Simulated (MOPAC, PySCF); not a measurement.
Isomers of C2H6OSi. Isolated molecules, 0 K electronic values unless said otherwise. One relaxed conformer stands for each flexible species; it need not be the lowest. Strings in code marks are SMILES.

Quantity: vertical ionisation energy (energy after one electron is removed minus that of the parent at the parent's geometry), in eV.

Level 1: B3LYP/6-31G* // B3LYP-D3(BJ)/def2-TZVP (PySCF)
Level 2: PBE/6-31G* // B3LYP-D3(BJ)/def2-TZVP (PySCF)
Level 3: minus the HOMO energy of AM1 // B3LYP-D3(BJ)/def2-TZVP (MOPAC)
Level 4: minus the HOMO energy of PM3 // B3LYP-D3(BJ)/def2-TZVP (MOPAC)

| species | level 1 | level 2 | level 3 | level 4 |
|---|---|---|---|---|
| `C=C(O)[SiH3]` (Si–C–O–H torsion 0°) | 8.85 | 8.74 | 9.54 | 9.28 |
| `C=CO[SiH3]` (C–C–O–Si torsion 180°) | 8.93 | 8.79 | 9.51 | 9.04 |
| `O[C@@H]1C[SiH2]1` (H–O–C–Si torsion 142°) | 8.85 | 8.61 | 9.92 | 9.23 |
| `C=[Si](C)O` (C–Si–O–H torsion 0°) | 7.74 | 7.73 | 8.35 | 7.81 |
| `O=CC[SiH3]` (O–C–C–Si torsion 97°) | 9.67 | 9.41 | 10.59 | 10.39 |
| `O[SiH]1CC1` (H–O–Si–C torsion 31°) | 8.80 | 8.57 | 9.58 | 8.79 |
| `C/C=[SiH]\O` (C–Si–O–H torsion 0°) | 7.67 | 7.64 | 8.26 | 7.72 |
| `C/C=[SiH]/O` (C–Si–O–H torsion 0°) | 7.64 | 7.60 | 8.26 | 7.72 |
| `C[C@@H]1O[SiH2]1` | 9.45 | 9.28 | 10.18 | 9.43 |
| `C[Si](C)=O` | 9.53 | 9.38 | 10.46 | 9.51 |
| `O/C=C/[SiH3]` (H–O–C–C torsion 0°) | 9.01 | 8.84 | 9.63 | 9.30 |
| `C[Si@@H]1CO1` | 9.58 | 9.44 | 10.33 | 9.49 |
